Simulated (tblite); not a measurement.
Species: 2,3,3-trifluoroacryloyl fluoride, C₃F₄O.
SMILES with atom numbers: `[O:1]=[C:2]([F:3])[C:4]([F:5])=[C:6]([F:7])[F:8]`

Cartesian coordinates in Å at the GFN2-xTB level; atoms count from 1:
```xyz
8
C3F4O angstrom
O      2.2440   -0.5661    0.6626
C      1.3083    0.0180    0.2540
F      1.4199    1.2883   -0.2015
C     -0.0862   -0.4553    0.1513
F     -0.2822   -1.7067    0.5857
C     -1.1402    0.2296   -0.3200
F     -2.3572   -0.2535   -0.3831
F     -1.0974    1.4551   -0.7736
```

Level: GFN2-xTB in tblite, geometry and Hessian alike; calculated harmonic values, unscaled, isolated species. The method is semi-empirical: single wavenumbers can be off by several per cent or more. One conformer, not necessarily the lowest.

Harmonic wavenumbers (cm⁻¹): 55.5, 130.6, 141.9, 232.4, 331.6, 379.0, 387.9, 510.4, 532.1, 591.0, 675.7, 733.7, 974.7, 1114.2, 1229.6, 1260.0, 1697.2, 1858.3.

A = 3267, B = 1701, C = 1119 MHz; mass 127.989 u (most abundant isotopes); point group Cs, symmetry number 1.

Task: Zero-point energy?

Result: ½Σν̃ = 6418 cm⁻¹ = 18.35 kcal/mol.

Task: Entropy at 298.15 K, 1 bar (ideal gas, RRHO, classical rotation)?

Result: Translation 40.48, rotation 28.34, vibration 18.01: S = 86.8 cal/(mol K).

Task: And Cp and H(298.15 K) − H(0)?

Result: Cp = 26.36 cal/(mol K), of which vibrations give 18.41 (their classical limit is 18 R = 35.8); H(298.15 K) − H(0) = 5.26 kcal/mol without the zero-point energy, 2.89 from vibrations.

Task: Which modes carry the vibrational entropy at 298.15 K?

Result: 55.5 cm⁻¹: 4.61; 130.6 cm⁻¹: 2.94; 141.9 cm⁻¹: 2.78; 232.4 cm⁻¹: 1.86; 331.6 cm⁻¹: 1.25; 379.0 cm⁻¹: 1.04 cal/(mol K); the other 12 give 3.53 together.

Task: What must be added to the electronic energy to get the Gibbs energy at 298.15 K and 1 bar?

Result: ZPE + [H(298.15 K) − H(0)] − T·S = 18.35 + 5.26 − 25.89 = -2.28 kcal/mol.

Task: How do the functions run with temperature in this model?

Result: 
```tsv
T (K)	S (cal/(mol K))	Cp (cal/(mol K))	H − H(0) (kcal/mol)	G − H(0) (kcal/mol)	ln q(vib)
50	56.3	11.0	0.45	-2.36	0.27
100	65.0	14.6	1.10	-5.41	0.96
373.15	93.1	29.3	7.35	-27.38	5.40
500	102.2	33.0	11.32	-39.78	7.34
750	116.5	37.5	20.20	-67.21	10.77
1000	127.7	39.7	29.88	-97.79	13.74
```

q(vib) and H(0) count from the zero-point level.

Hindered rotation and anharmonicity are outside this model. Other conformers, if any are populated, would add a mixing term that is left out.
